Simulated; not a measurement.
A geometry relaxed with PBE0-D3(BJ)/def2-SVP, charge 0, multiplicity 3:

```xyz
16

C     -3.2567     0.0609     0.0654
Si    -1.8566    -1.1847    -0.1841
C     -0.1090    -0.5643    -0.1812
C      0.1467     0.8108     0.0028
C      1.4505     1.2982     0.0085
C      2.5292     0.4310    -0.1684
C      2.2920    -0.9330    -0.3518
C      0.9920    -1.4258    -0.3583
H     -3.2509     0.8198    -0.7336
H     -3.1621     0.5638     1.0413
H     -4.2280    -0.4544     0.0397
H     -0.6822     1.5105     0.1436
H      1.6259     2.3675     0.1526
H      3.5514     0.8163    -0.1634
H      3.1312    -1.6194    -0.4911
H      0.8266    -2.4972    -0.5032
```

Q: Write the SMILES and the bond lengths and angles.

A: `C[Si]c1ccccc1`
Bonds (Å): C1–Si2 1.891, C1–H9 1.102, C1–H10 1.102, C1–H11 1.100, Si2–C3 1.854, C3–C4 1.411, C3–C8 1.409, C4–C5 1.392, C4–H12 1.094, C5–C6 1.395, C5–H13 1.093, C6–C7 1.397, C6–H14 1.092, C7–C8 1.390, C7–H15 1.093, C8–H16 1.094. Angles (°): Si2–C1–H9 110.7, Si2–C1–H10 110.7, Si2–C1–H11 110.0, H9–C1–H10 109.1, H9–C1–H11 108.1, H10–C1–H11 108.1, C1–Si2–C3 118.5, Si2–C3–C4 119.8, Si2–C3–C8 122.1, C4–C3–C8 118.1, C3–C4–C5 120.8, C3–C4–H12 120.2, C5–C4–H12 119.0, C4–C5–C6 120.4, C4–C5–H13 119.6, C6–C5–H13 120.0, C5–C6–C7 119.5, C5–C6–H14 120.2, C7–C6–H14 120.3, C6–C7–C8 120.4, C6–C7–H15 120.0, C8–C7–H15 119.7, C3–C8–C7 120.9, C3–C8–H16 119.8, C7–C8–H16 119.3.
